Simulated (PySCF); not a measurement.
Compound: PhCHF2, C7H6F2.
Cartesian coordinates in Å at the PBE0-D3(BJ)/def2-TZVP level; atoms count from 1:
```
atom  x, y, z in Å
F1     2.6346   -0.3480    1.2567
C2     2.1813    0.0434    0.0329
F3     2.7075   -0.8283   -0.8670
C4     0.6877    0.0225   -0.0083
C5     0.0057   -1.1889   -0.0196
C6    -1.3779   -1.1989   -0.0306
C7    -2.0842   -0.0025   -0.0296
C8    -1.4046    1.2051   -0.0202
C9    -0.0173    1.2162   -0.0101
H10    2.5956    1.0350   -0.1738
H11    0.5638   -2.1176   -0.0250
H12   -1.9105   -2.1426   -0.0409
H13   -3.1679   -0.0141   -0.0394
H14   -1.9533    2.1394   -0.0238
H15    0.5197    2.1592   -0.0056
```

Definitions: NICS(0) = −σiso at the ring centroid; NICS(1) = −σiso and NICS(1)zz = −σzz at ±1 Å along the ring normal z. Level: GIAO B97-2/pcSseg-2 (PySCF, non-relativistic, gas phase) on the PBE0-D3(BJ)/def2-TZVP geometry, one conformer.

Ring bond lengths (Å): C4–C5 1.390, C5–C6 1.384, C6–C7 1.389, C7–C8 1.386, C8–C9 1.387, C9–C4 1.386.

Problem. Give the NICS values of each ring in ppm.

Solution. 
```tsv
ring	type	NICS(0)	NICS(1), two faces	NICS(1)zz, two faces	rms pucker (Å)	centre to ring atoms, mean (Å)
C4–C5–C6–C7–C8–C9	6-membered carbocycle; formal bonds all aromatic	-8.8	-10.2 / -10.3	-29.1 / -29.5	0.00	1.39
```

Problem. What do they say, and how far can they be read as aromaticity?

Solution. 
- C4–C5–C6–C7–C8–C9: mean NICS(1)zz -29.3 ppm, shielded. For a flat ring without four-coordinate atoms the NICS criterion counts such a value as aromatic.

Problem. How equal are the bonds by HOMA? HOMA takes Krygowski's 1993 parameters.

Solution. 
- C4–C5–C6–C7–C8–C9: HOMA 1.00 = 1 − EN − GEO, with mean bond length 1.387 Å, EN = α(Ropt − mean)² = 0.000 and GEO = α × variance = 0.001. The geometric and the magnetic index point the same way.

Problem. At the first NICS(1) probe listed for ring C4–C5–C6–C7–C8–C9, 1 Å off the ring, how large is the induced field along the normal in 7.05 T applied along it?

Solution. NICSzz × B0 = -29.1 ppm × 7.05 T = -205 μT, against the applied field.

Problem. List the ring angles.

Solution. 
- C4–C5–C6–C7–C8–C9: C4 120.1°, C5 119.8°, C6 120.1°, C7 120.1°, C8 119.8°, C9 120.1°; sum 720.0° against 720° for a flat convex ring.

Problem. How shielded are the nuclei of the rings and their hydrogens (means over atoms taken as equivalent)?

Solution. 
| atoms | environment | σ isotropic (ppm) |
| --- | --- | --- |
| C4 | substituted aromatic carbon | 41.6 |
| C5 (×2) | aromatic CH carbon | 51.6 |
| C6 (×2) | aromatic CH carbon | 50.1 |
| C7 | aromatic CH carbon | 47.8 |
| H11 (×2) | aromatic hydrogen | 23.80 |
| H12 (×2) | aromatic hydrogen | 23.91 |
| H13 | aromatic hydrogen | 23.88 |

Problem. How do the values depend on the level or the medium?

Solution. 
```tsv
level	NICS(0), C4–C5–C6–C7–C8–C9	mean NICS(1)zz, C4–C5–C6–C7–C8–C9
B97-2/pcSseg-2, gas	-8.8	-29.3
KT3/pcSseg-2, gas	-8.6	-28.3
PBE0/pcSseg-2, gas	-8.7	-29.5
wB97X-D/pcSseg-2, gas	-8.6	-29.5
WP04/pcSseg-2, IEF-PCM chloroform	-9.2	-28.6
wB97X-D/pcSseg-2, IEF-PCM chloroform	-8.3	-29.5
```

The geometry is the same throughout; the continuum's cavity takes Bondi-type radii × 1.2.

On an Intel Xeon at 2.50 GHz with 2 threads, shared host, this took 2.9 min wall, 5.6 min CPU and 2.5 GiB of memory at its peak. This is the whole shielding run at B97-2/pcSseg-2, SCF included.
